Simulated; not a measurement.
Reaction (redistribution): `C[S][Al]([F])[Cl]` + `O=C=[N][SnH3]` → `O=C=[N][Al]([F])[Cl]` + `C[S][SnH3]`

Isolated molecules relaxed with PBE0-D4/def2-TZVP; ΔE leaves out vibrations. CCSD(T)/CBS adds triple-zeta CCSD(T) − MP2 to the extrapolated MP2 energy (def2 sets, frozen cores). def2 core potentials past Kr. For Sn outer-core shells are correlated without core-valence functions, which leaves a few kJ/mol of doubt a bond. Each species was taken in one conformer, which may not be the lowest.

```json
{"species": "`C[S][Al]([F])[Cl]`", "CCSD(T)/CBS(def2) energy (Eh)": "-1239.41425"}
{"species": "`O=C=[N][SnH3]`", "CCSD(T)/CBS(def2) energy (Eh)": "-383.74858"}
{"species": "`O=C=[N][Al]([F])[Cl]`", "CCSD(T)/CBS(def2) energy (Eh)": "-969.71777"}
{"species": "`C[S][SnH3]`", "CCSD(T)/CBS(def2) energy (Eh)": "-653.46026"}
```

(1) Work out ΔE.

Largest T1 diagnostic among the species: 0.016.

Answers

(1) ΔE = (-969.71777) + (-653.46026) − (-1239.41425) − (-383.74858) = -0.01520 Eh = -0.41 eV.

Leaving LDA and LC-ωPBE aside and taking each functional with its dispersion term where it has one, the values, not all of them listed here, spread over 0.08 eV, from BHLYP-D4 to ωB97X-V. At CCSD(T), def2-SVP lies −0.04 eV from the extrapolated value and def2-TZVPP +0.02 eV.

Wall-clock times of runs on species here (6 to 9 atoms): LC-wPBE/def2-TZVPP single point, 1.3 s on 4 threads; PBE0-D4/def2-TZVP vibrational analysis (4 runs), 49 s to 2.9 min each on 2 to 4 threads. The processor was Arm Neoverse V2 (where recorded). Some hosts were shared with other jobs. The program was a development build.
